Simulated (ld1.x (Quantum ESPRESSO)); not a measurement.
Scattering properties, PAW potential for Am (Z = 95)

- Element: Am
- Generator: ld1.x (Quantum ESPRESSO) 7.5
- Type: PAW
- Functional: LDA (PZ)
- Relativity: scalar-relativistic
- Frozen core: [Xe] 4f14 5d10
- Valence charge: 17
- Reference configuration: 5f7 6s2 6p6 6d0 7s2 7p0
- Partial waves: 6s (bound): rcut 1.75, rcutus 2.20 bohr; 7s (bound): rcut 1.75, rcutus 2.20 bohr; 6p (bound): rcut 2.30, rcutus 3.15 bohr; 7p (bound, empty): rcut 2.30, rcutus 3.15 bohr; 6d (bound, empty): rcut 2.60, rcutus 3.00 bohr; 6d channel at 2.75 Ry: rcut 2.60, rcutus 3.00 bohr; 5f (bound): rcut 1.05, rcutus 1.15 bohr; 5f channel at 0.15 Ry: rcut 1.05, rcutus 1.15 bohr
- Local potential: all-electron potential smoothed inside 1.10 bohr (lloc = -1)
- Core correction: a·sin(br)/r model core, default radius (core density twice the valence density)
- Augmentation charge: PSQ, radius 0.95 bohr

The phase is arctan(r·u′/u) with u = r·R(r), unwrapped; energies in Ry, scanned from -6 to 5 Ry. A pole is an energy at which the radial function vanishes at the test radius. The pseudo phase is shifted by a multiple of π to meet the all-electron one at the reference energy, and phase errors are pseudo minus all-electron; the curves can meet again beyond the range given. Levels narrower than the energy grid can be missing from the lists of poles. Where the grid stepped over a known ghost or core level, its pole and its step of π were put in at the level’s energy.

```tsv
channel	radius (bohr)	reference energy (Ry)	poles, all-electron	poles, pseudo	unbroken range about the reference energy with phases within 0.05 rad	phase error 1 Ry above the reference energy (rad)
s	3.41	-0.30	-3.74, 1.26	-5.85, -3.74, 1.27	-5.9 to 3.5	+0.000
p	3.41	-0.07	-1.61, 2.67	-1.61, 3.85	-1.7 to 0.3	+0.310
d	3.41	-0.10	0.54, 4.85	0.53, 1.31, 4.86	below 1.1	-0.015
f	3.41	-0.20	-0.15, 2.98	-0.15, 2.97	below 5.0	-0.000
```

Note: ghost state, extra bound levels that the all-electron valence spectrum of the same l lacks: s at -79.6 eV (p not tested). A true bound ghost makes a file unfit for plane-wave use. Its overlap operator is not positive definite in a basis up to 400 Ry (lowest eigenvalue p -0.95), so the file is unfit for use: the generalised eigenproblem breaks down once the basis is large enough, and its test numbers describe a broken file.

Phases in the p channel:

```
E (Ry)  all-electron  pseudo
 -6.00         1.445   1.447
 -5.74         1.442   1.444
 -5.48         1.439   1.441
 -5.22         1.435   1.438
 -4.96         1.431   1.434
 -4.70         1.426   1.430
 -4.44         1.421   1.426
 -4.18         1.416   1.421
 -3.92         1.409   1.415
 -3.66         1.402   1.409
 -3.40         1.393   1.401
 -3.14         1.383   1.393
 -2.88         1.370   1.381
 -2.62         1.353   1.366
 -2.36         1.326   1.342
 -2.10         1.272   1.292
 -1.84         0.956   1.002
 -1.58        -1.609  -1.603
 -1.32        -1.740  -1.727
 -1.06        -1.795  -1.781
 -0.80        -1.842  -1.830
 -0.54        -1.898  -1.890
 -0.28        -1.976  -1.973
 -0.02        -2.104  -2.103
  0.24        -2.352  -2.328
  0.50        -2.911  -2.751
  0.76        -3.731  -3.397
  1.02        -4.197  -3.919
  1.28        -4.407  -4.202
  1.54        -4.519  -4.358
  1.80        -4.588  -4.454
  2.06        -4.636  -4.519
  2.32        -4.673  -4.566
  2.58        -4.703  -4.603
  2.84        -4.729  -4.632
  3.10        -4.753  -4.656
  3.36        -4.777  -4.677
  3.62        -4.802  -4.696
  3.88        -4.830  -4.714
  4.14        -4.863  -4.731
  4.40        -4.907  -4.748
  4.66        -4.970  -4.765
  4.92        -5.073  -4.784
```

The phases are scanned on a grid, which can step over a narrow ghost, so a range of agreement may be shorter than given.

The run behind this took 5.8 s on one thread (processor not recorded).
